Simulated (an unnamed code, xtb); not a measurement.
Final energies of GeSe3, multiplicity 1 in kcal/mol relative to the start "rhombus, atoms in the order Se-Ge-Se-Se", each level at its own relaxed geometry (xtb for GFN2-xTB, else the unnamed code in def2-TZVP; the unnamed code runs restricted). An optimiser finds the nearest stationary point, so a lower structure may exist.

The structure taken as zero, at PBE-D3(BJ)/def2-TZVP:

```xyz
4

Se    -0.0257     1.7011     0.0000
Ge     1.7152     0.0000     0.0000
Se    -0.0257    -1.7011     0.0000
Se    -1.6638     0.0000     0.0000
```
Charge 0, spin multiplicity 1.

```json
[
 {"start": "rhombus, atoms in the order Se-Ge-Se-Se", "ends at PBE-D3(BJ) as": "planar, 4 bonds (1 Ge with 2 neighbours, 3 Se with 2 neighbours) [Ge]1[Se][Se][Se]1 (C2v)", "GFN2-xTB": "0.0", "PBE-D3(BJ)": "0.0"},
 {"start": "tetrahedron, atoms in the order Se-Ge-Se-Se", "ends at PBE-D3(BJ) as": "three-dimensional, 5 bonds (1 Ge with 3 neighbours, 2 Se with 2 neighbours, 1 Se with 3 neighbours) (Cs)", "GFN2-xTB": "3.7", "PBE-D3(BJ)": "1.9"}
]
```

The multiplicity was held at 1; other spin states were not compared, and one may lie lower.

These singlets are restricted; the higher structures may have open shells.
